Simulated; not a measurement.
Np II, configuration [Rn] 5f4 6d1 7s1. All-electron calculation, scalar-relativistic Kohn-Sham, PBEsol, spin-polarised, spherical densities, finite nucleus; open shells are filled with parallel spins first (spin-orbit coupling, left out, can overturn this in heavy ions); Fermi nuclear charge, rms radius 5.7436 fm. Program: a radial shooting solver on a logarithmic mesh with Libxc functionals.

Unscreened Slater integrals over Kohn-Sham orbitals (cm^-1). They are taken over the spin-up orbitals.

| integral | value |
|---|---|
| F0(6d,6d) | 69402 |
| F2(6d,6d) | 36387 |
| F4(6d,6d) | 24033 |
| F0(6d,7s) | 59881 |
| G2(6d,7s) | 23594 |
| F0(6d,5f) | 85660 |
| F2(6d,5f) | 28723 |
| F4(6d,5f) | 15520 |
| G1(6d,5f) | 18618 |
| G3(6d,5f) | 13383 |
| G5(6d,5f) | 9923.3 |
| F0(6d,6p) | 82534 |
| F2(6d,6p) | 37500 |
| G1(6d,6p) | 39450 |
| G3(6d,6p) | 24641 |
| F0(7s,7s) | 54617 |
| F0(7s,5f) | 68166 |
| G3(7s,5f) | 5034.7 |
| F0(7s,6p) | 66358 |
| G1(7s,6p) | 6958.3 |
| F0(5f,5f) | 144780 |
| F2(5f,5f) | 70736 |
| F4(5f,5f) | 45692 |
| F6(5f,5f) | 33358 |
| F0(5f,6p) | 122300 |
| F2(5f,6p) | 56090 |
| G2(5f,6p) | 40092 |
| G4(5f,6p) | 29050 |
| F0(6p,6p) | 111340 |
| F2(6p,6p) | 60755 |

Derived for the open shells (J is the average intra-shell exchange parameter used in DFT+U). 5f: F4/F2 = 0.646, F6/F2 = 0.472, J = (286 F2 + 195 F4 + 250 F6)/6435 = 5824 cm^-1. 6d: Racah B = F2/49 - 5 F4/441 = 470.1 cm^-1, C = 35 F4/441 = 1907 cm^-1, C/B = 4.06, F4/F2 = 0.660, J = (F2 + F4)/14 = 4316 cm^-1.

Time and hardware: the calculation behind this took 0.48 s of wall time on one thread (processor not recorded).
